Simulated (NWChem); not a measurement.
System: InH₃OF₂; SMILES of its parts O.[F][InH][F]

NWChem input:

```
start job
memory heap 200 mb stack 900 mb global 1100 mb
geometry units angstroms
  In    -0.378348     0.108522     0.000072
  H     -1.998601     0.240532     0.275459
  F      0.936021     1.338365     0.797348
  F      0.355905    -0.682594    -1.646365
  O      1.106206    -1.417388     0.909585
  H      1.732573    -0.747989     1.225990
  H      1.454654    -1.716181     0.055267
end
basis spherical
  * library def2-svp
end
ecp
  In library def2-ecp
end
dft
  xc xpbe96 cpbe96
  disp vdw 4
  iterations 150
end
driver
  maxiter 120
end
task dft optimize
dft
  grid fine
  convergence energy 1d-8 density 1d-7
end
task dft freq numerical
```

Output (shortened):

```
             Northwest Computational Chemistry Package (NWChem) 7.3.0
             --------------------------------------------------------

 CS  symmetry detected

                             Geometry "geometry" -> ""
                             -------------------------

 Output coordinates in angstroms (scale by  1.889725989 to convert to a.u.)

  No.       Tag          Charge          X              Y              Z
 ---- ---------------- ---------- -------------- -------------- --------------
    1 In                  49.0000    -0.39037476    -0.20524510     0.00000000
    2 H                    1.0000    -1.54365736    -1.38355900     0.00000000
    3 F                    9.0000     0.07045460     0.82685871    -1.61187337
    4 F                    9.0000     0.07045460     0.82685871     1.61187337
    5 O                    8.0000     1.91086445    -0.45785925     0.00000000
    6 H                    1.0000     2.05846107     0.10999295    -0.77220902
    7 H                    1.0000     2.05846107     0.10999295     0.77220902

 Effective nuclear repulsion energy (a.u.)     424.0276975736

      Symmetry information
      --------------------

 Group name             Cs
 Group number              2
 Group order               2
 No. of unique centers     5

                                Z-matrix (autoz)
                                --------

 Units are Angstrom for bonds and degrees for angles

      Type          Name      I     J     K     L     M      Value
      ----------- --------  ----- ----- ----- ----- ----- ----------
    1 Stretch                  1     2                       1.64878
    2 Stretch                  1     3                       1.96869
    3 Stretch                  1     4                       1.96869
    4 Stretch                  1     5                       2.31506
    5 Stretch                  5     6                       0.96982
    6 Stretch                  5     7                       0.96982
    7 Bend                     1     5     6                95.01348
    8 Bend                     1     5     7                95.01348
    9 Bend                     2     1     3               122.57466
   10 Bend                     2     1     4               122.57466
   11 Bend                     2     1     5               128.12046
   12 Bend                     3     1     4               109.92063
   13 Bend                     3     1     5                79.89366
   14 Bend                     4     1     5                79.89366
   15 Bend                     6     5     7               105.54523
   16 Torsion                  2     1     5     6         126.93680
   17 Torsion                  2     1     5     7        -126.93680
   18 Torsion                  3     1     5     6           3.20631
   19 Torsion                  3     1     5     7         109.33271
   20 Torsion                  4     1     5     6        -109.33271
   21 Torsion                  4     1     5     7          -3.20631

                           NWChem Geometry Optimization
                           ----------------------------

 maximum gradient threshold         (gmax) =   0.000450
 rms gradient threshold             (grms) =   0.000300
 maximum cartesian step threshold   (xmax) =   0.001800
 rms cartesian step threshold       (xrms) =   0.001200
 fixed trust radius                (trust) =   0.300000
 source of zmatrix                         =   autoz

          -------------------
          Energy Minimization
          -------------------

 Using diagonal initial Hessian
 Scaling for Hessian diagonals: bonds = 1.00  angles = 0.25  torsions = 0.10

          --------
          Step   0

                                 NWChem DFT Module
                                 -----------------

 Summary of "ao basis" -> "ao basis" (spherical)
 ------------------------------------------------------------------------------
       Tag                 Description            Shells   Functions and Types
 ---------------- ------------------------------  ------  ---------------------
 In                         def2-svp                10       26   4s4p2d
 H                          def2-svp                 3        5   2s1p
 F                          def2-svp                 6       14   3s2p1d
 O                          def2-svp                 6       14   3s2p1d

      Symmetry analysis of basis
      --------------------------

        a'         51
        a"         32

            General Information
            -------------------
          SCF calculation type: DFT
          Wavefunction type:  closed shell.
          No. of atoms     :     7
          No. of electrons :    50
           Alpha electrons :    25
            Beta electrons :    25
          Charge           :     0
          Spin multiplicity:     1
          Use of symmetry is: on ; symmetry adaption is: on
          Maximum number of iterations: 150
          AO basis - number of functions:    83
                     number of shells:    37
          Convergence on energy requested:  1.00D-06
          Convergence on density requested:  1.00D-05
          Convergence on gradient requested:  5.00D-04

              XC Information
              --------------
          PerdewBurkeErnzerhof Exchange Functional  1.000
            Perdew 1991 LDA Correlation Functional  1.000 local
           PerdewBurkeErnz. Correlation Functional  1.000 non-local

             Grid Information
             ----------------
          Grid used for XC integration:  medium
          Radial quadrature: Mura-Knowles
          Angular quadrature: Lebedev.
          Tag              B.-S. Rad. Rad. Pts. Rad. Cut. Ang. Pts.
          ---              ---------- --------- --------- ---------
          In                  1.55      123           9.0       590
          H                   0.35       45          11.0       434
          F                   0.50       49           9.0       434
          O                   0.60       49          10.0       434
          Grid pruning is: on
          Number of quadrature shells:   311
          Spatial weights used:  Erf1

           DFT-D3BJ Model
          s6 scale factor  :        1.000000000000
          s8 scale factor  :        0.787500000000
          a1 parameter     :        0.428900000000
          a2 parameter     :        4.440700000000
              vdW contrib  :       -0.003517413482

      Superposition of Atomic Density Guess
      -------------------------------------

 Sum of atomic energies:        -492.82431552

      Non-variational initial energy
      ------------------------------

 Total energy =    -464.169670
 1-e energy   =   -1149.695241
 2-e energy   =     468.614985
 HOMO         =      -0.441204
 LUMO         =      -0.025089

      Symmetry analysis of molecular orbitals - initial
      -------------------------------------------------

  Numbering of irreducible representations:

     1 a'          2 a"

  Orbital symmetries:

     1 a'          2 a"          3 a'          4 a'          5 a'
     6 a"          7 a'          8 a'          9 a"         10 a'
    11 a'         12 a"         13 a'         14 a'         15 a"
    16 a"         17 a'         18 a'         19 a"         20 a'
    21 a"         22 a"         23 a'         24 a'         25 a'
    26 a'         27 a'         28 a"         29 a'         30 a'
    31 a"         32 a'         33 a'         34 a"         35 a'

   convergence    iter        energy       DeltaE   RMS-Dens  Diis-err
 ---------------- ----- ----------------- --------- --------- ---------
 d= 0,ls=0.0,diis     1   -466.2452734010 -6.83D+02  4.23D-02  1.38D+00
 d= 0,ls=0.0,diis     2   -464.8530145886  1.39D+00  3.09D-02  1.59D+01
 d= 0,ls=0.0,diis     3   -466.4080885608 -1.56D+00  3.92D-03  1.37D-01
 d= 0,ls=0.0,diis     4   -466.4105608157 -2.47D-03  1.90D-03  1.13D-01
 d= 0,ls=0.0,diis     5   -466.4209572102 -1.04D-02  2.73D-04  9.60D-04
  Resetting Diis
 d= 0,ls=0.0,diis     6   -466.4210574607 -1.00D-04  6.38D-05  1.86D-05
 d= 0,ls=0.0,diis     7   -466.4210594102 -1.95D-06  4.19D-05  3.18D-06
 d= 0,ls=0.0,diis     8   -466.4210590305  3.80D-07  2.40D-05  7.11D-06
 d= 0,ls=0.0,diis     9   -466.4210596999 -6.69D-07  7.32D-06  7.72D-07

         Total DFT energy =     -466.421059699893
      One electron energy =    -1152.640204047555
           Coulomb energy =      516.461851472861
    Exchange-Corr. energy =      -47.149775935710
 Nuclear repulsion energy =      216.910586223994

    Dispersion correction =       -0.003517413482

 Numeric. integr. density =       49.999980843474

                  Occupations of the irreducible representations
                  ----------------------------------------------

                     irrep           alpha         beta
                     --------     --------     --------
                     a'               16.0         16.0
                     a"                9.0          9.0

                       DFT Final Molecular Orbital Analysis
                       ------------------------------------

[...]

      ----------------------
      Optimization converged
      ----------------------

  Step       Energy      Delta E   Gmax     Grms     Xrms     Xmax
  ---- ---------------- -------- -------- -------- -------- --------
@    8    -466.42513890 -2.8D-06  0.00011  0.00004  0.00092  0.00162
                                     ok       ok       ok       ok

                                Z-matrix (autoz)
                                --------

 Units are Angstrom for bonds and degrees for angles

      Type          Name      I     J     K     L     M      Value     Gradient
      ----------- --------  ----- ----- ----- ----- ----- ---------- ----------
    1 Stretch                  1     2                       1.70215   -0.00011
    2 Stretch                  1     3                       2.01033    0.00003
    3 Stretch                  1     4                       2.01033    0.00003
    4 Stretch                  1     5                       2.33731    0.00002
    5 Stretch                  5     6                       0.99215   -0.00001
    6 Stretch                  5     7                       0.99215   -0.00001
    7 Bend                     1     5     6                86.04848    0.00004
    8 Bend                     1     5     7                86.04848    0.00004
    9 Bend                     2     1     3               127.47250    0.00002
   10 Bend                     2     1     4               127.47250    0.00002
   11 Bend                     2     1     5               126.28568   -0.00008
   12 Bend                     3     1     4               102.78379   -0.00003
   13 Bend                     3     1     5                75.62622    0.00001
   14 Bend                     4     1     5                75.62622    0.00001
   15 Bend                     6     5     7               102.74612    0.00001
   16 Torsion                  2     1     5     6         128.45575   -0.00000
   17 Torsion                  2     1     5     7        -128.45575    0.00000
   18 Torsion                  3     1     5     6           2.22895   -0.00002
   19 Torsion                  3     1     5     7         105.31745   -0.00002
   20 Torsion                  4     1     5     6        -105.31745    0.00002
   21 Torsion                  4     1     5     7          -2.22895    0.00002

                         Geometry "geometry" -> "geometry"
                         ---------------------------------

 Output coordinates in angstroms (scale by  1.889725989 to convert to a.u.)

  No.       Tag          Charge          X              Y              Z
 ---- ---------------- ---------- -------------- -------------- --------------
    1 In                  49.0000    -0.40393631    -0.22345363     0.00000000
    2 H                    1.0000    -1.55632428    -1.47618296     0.00000000
    3 F                    9.0000     0.21888025     0.86543826    -1.57093727
    4 F                    9.0000     0.21888025     0.86543826     1.57093727
    5 O                    8.0000     1.91914560    -0.48096390     0.00000000
    6 H                    1.0000     1.91900907     0.13838198    -0.77509351
    7 H                    1.0000     1.91900907     0.13838198     0.77509351

 Effective nuclear repulsion energy (a.u.)     420.2950555204

      Symmetry information
      --------------------

 Group name             Cs
 Group number              2
 Group order               2
 No. of unique centers     5

                Final and change from initial internal coordinates
                --------------------------------------------------

                                Z-matrix (autoz)
                                --------

 Units are Angstrom for bonds and degrees for angles

[...]

 Rotational Constants
 --------------------
 A=   0.130370 cm-1  (  0.187570 K)
 B=   0.125371 cm-1  (  0.180376 K)
 C=   0.091219 cm-1  (  0.131241 K)

 Temperature                      =   298.15K
 frequency scaling parameter      =   1.0000

 Zero-Point correction to Energy  =   21.412 kcal/mol  (  0.034122 au)
 Thermal correction to Energy     =   25.643 kcal/mol  (  0.040864 au)
 Thermal correction to Enthalpy   =   26.235 kcal/mol  (  0.041808 au)

 Total Entropy                    =   82.857 cal/mol-K
   - Translational                =   41.315 cal/mol-K (mol. weight = 171.9193)
   - Rotational                   =   26.472 cal/mol-K (symmetry #  =        1)
   - Vibrational                  =   15.071 cal/mol-K

 Cv (constant volume heat capacity) =   21.413 cal/mol-K
   - Translational                  =    2.979 cal/mol-K
   - Rotational                     =    2.979 cal/mol-K
   - Vibrational                    =   15.454 cal/mol-K

[normal modes left out]

 ----------------------------------------------------------------------------
 Normal Eigenvalue ||           Projected Infra Red Intensities
  Mode   [cm**-1]  || [atomic units] [(debye/angs)**2] [(KM/mol)] [arbitrary]
 ------ ---------- || -------------- ----------------- ---------- -----------
    1       -0.000 ||    0.000842           0.019         0.821       0.156
    2        0.000 ||    0.000084           0.002         0.082       0.016
    3        0.000 ||    0.000000           0.000         0.000       0.000
    4        0.000 ||    0.000253           0.006         0.247       0.047
    5        0.000 ||    0.000007           0.000         0.006       0.001
    6        0.000 ||    0.000888           0.020         0.866       0.165
    7       66.903 ||    0.001106           0.026         1.078       0.205
    8      147.123 ||    0.014834           0.342        14.461       2.748
    9      170.249 ||    0.077465           1.787        75.517      14.349
   10      290.721 ||    0.018267           0.421        17.807       3.383
   11      387.098 ||    0.074818           1.726        72.936      13.858
   12      405.974 ||    0.048726           1.124        47.500       9.025
   13      486.039 ||    0.083956           1.937        81.845      15.551
   14      548.339 ||    0.032669           0.754        31.848       6.051
   15      552.086 ||    0.034899           0.805        34.021       6.464
   16      757.653 ||    0.008834           0.204         8.612       1.636
   17      768.674 ||    0.393098           9.069       383.211      72.812
   18     1606.457 ||    0.053448           1.233        52.103       9.900
   19     1835.407 ||    0.058478           1.349        57.007      10.832
   20     3449.685 ||    0.064517           1.488        62.894      11.950
   21     3512.710 ||    0.166564           3.843       162.375      30.852
 ----------------------------------------------------------------------------
```

Level: PBE-D3(BJ)/def2-SVP with def2 effective core potentials on In. def2 effective core potentials on In; no spin-orbit coupling.
